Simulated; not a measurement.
Species: Bi2+. Configuration: [Hg] 6p1.

Calculated with a radial shooting solver on a logarithmic mesh with Libxc functionals: scalar-relativistic Kohn-Sham, exchange-only PBE, spin-polarised, spherical densities, finite nucleus; open shells are filled with parallel spins first (spin-orbit coupling, left out, can overturn this in heavy ions); Fermi nuclear charge, rms radius 5.5211 fm.

Energy parts (eV):
part                   energy
total              -585545.87
kinetic             663792.65
electron-nucleus  -1462073.79
Hartree             223318.17
exchange            -10582.89

Orbitals (lengths in bohr, moments of r in powers of bohr; r(max) is where P^2 peaks; r(90%) holds 90 % of the orbital's charge):
orbital  occ.  eigenvalue (eV)    r(max)      <r^2>  r(90%)
1s up       1        -90635.32  0.009662  0.0003464  0.0290
1s down     1        -90635.31  0.009662  0.0003464  0.0290
2s up       1        -16299.76   0.05620   0.005245   0.103
2s down     1        -16299.76   0.05620   0.005245   0.103
2p up       3        -13951.73   0.04691   0.004485  0.0988
2p down     3        -13951.72   0.04691   0.004485  0.0988
3s up       1        -3946.833    0.1585    0.03370   0.252
3s down     1        -3946.824    0.1585    0.03370   0.252
3p up       3        -3275.633    0.1589    0.03501   0.260
3p down     3        -3275.623    0.1589    0.03501   0.260
3d up       5        -2599.900    0.1294    0.02901   0.244
3d down     5        -2599.891    0.1294    0.02901   0.244
4s up       1        -918.1313    0.3559     0.1605   0.540
4s down     1        -918.1168    0.3559     0.1605   0.540
4p up       3        -698.1087    0.3759     0.1841   0.583
4p down     3        -698.0928    0.3759     0.1841   0.583
4d up       5        -446.1706    0.3815     0.2059   0.628
4d down     5        -446.1524    0.3815     0.2059   0.628
5s up       1        -173.8668    0.7706     0.7734    1.18
5s down     1        -173.8238    0.7706     0.7733    1.18
4f up       7        -168.7429    0.3420     0.2322   0.698
4f down     7        -168.7219    0.3420     0.2322   0.698
5p up       3        -112.0543    0.8600      1.013    1.37
5p down     3        -112.0057    0.8601      1.012    1.36
5d up       5         -43.2768     1.033      1.752    1.85
5d down     5         -43.0937     1.032      1.732    1.84
6s up       1         -30.0648     1.847      4.895    3.01
6s down     1         -29.2125     1.833      4.851    3.00
6p up       1         -18.8691     2.307      7.980    3.88
6p down     0         -17.8894     2.298      8.028    3.90

The highest occupied level is 6p up at -18.869 eV. For comparison, the ionisation energy in NIST's Atomic Spectra Database is 25.571 eV (measured). In exact Kohn-Sham theory the highest level is minus the ionisation energy, but local and semilocal functionals leave it too shallow, through self-interaction and a potential that decays too fast; potentials with the right tail come closer. Spin moment in Bohr magnetons: 1. The electron density at the nucleus is 3.213e+06 e/bohr^3 (large components only). The spin density at the nucleus is -8.694 e/bohr^3 (1s -0.371, 2s 0.148, 3s 0.125, 4s 0.022, 5s 0.296, 6s -8.914).

Run on one thread of a shared host, so times are rough (Arm Neoverse V2): 0.28 s of CPU time, 0.28 s wall, 16 iterations on 2299 mesh points.
